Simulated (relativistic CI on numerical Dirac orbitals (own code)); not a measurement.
Calculated at this level of theory: Dirac-Coulomb-Breit CI, KLI orbitals optimised for each configuration, model QED, valence Slater integrals scaled by 0.85, P86 correlation energy added to each configuration (own radial code, finite nucleus).

Configurations in the expansion (outside the closed core [Rn]): 7s, 7p, 8p, 7d, 6d, 8s, 9s, 9p, 8d, 10s, 6f, 5g, 10p, 5f, 9d, 11s, 11p. Levels of other configurations are missing.

Correlation outside the listed configurations is missing or only estimated: errors of thousands of cm⁻¹ between configurations and terms are usual at this charge. Rates and lifetimes follow the computed energies and can be off by large factors. The fine structure of a lone outer electron comes out too small, for d and f at times inverted, and misplaced configurations move strength between like terms. 4 of the 4 excited levels that our extract of the measured tables holds in this range could be paired (the sources list more); they are missed by 1254 cm⁻¹ on average and 1617 at most, and levels without a partner can miss by more.

Outline of the computed level scheme of Fr I. Lowest level of each configuration: 7s ²S1/2 at 0.0000 eV; 7p ²P°1/2 at 1.3840 eV; 6d ²D5/2 at 1.9550 eV; 8s ²S1/2 at 2.2843 eV; 8p ²P°1/2 at 2.7324 eV; 7d ²D5/2 at 2.8842 eV; 5f ²F°7/2 at 2.9924 eV; 9s ²S1/2 at 3.0428 eV; 9p ²P°1/2 at 3.2534 eV.

Some strong electric-dipole decays among the lowest 15 levels: 7p ²P°3/2 → 7s ²S1/2 (4.5e+07 s⁻¹); 7p ²P°1/2 → 7s ²S1/2 (3.5e+07 s⁻¹); 8p ²P°3/2 → 7s ²S1/2 (1.0e+07 s⁻¹); 7d ²D5/2 → 7p ²P°3/2 (7.0e+06 s⁻¹); 9p ²P°3/2 → 7s ²S1/2 (5.3e+06 s⁻¹); 8p ²P°1/2 → 7s ²S1/2 (4.4e+06 s⁻¹); 9s ²S1/2 → 7p ²P°3/2 (4.2e+06 s⁻¹); 7d ²D3/2 → 7p ²P°1/2 (3.6e+06 s⁻¹).

Rates of lines that live on the mixing of spin multiplicities can be off by large factors.

Time and hardware: a run of the calculation behind this took 2.8 s of wall time on one thread of Arm Neoverse V1. The host was shared with other jobs, which can slow a run.
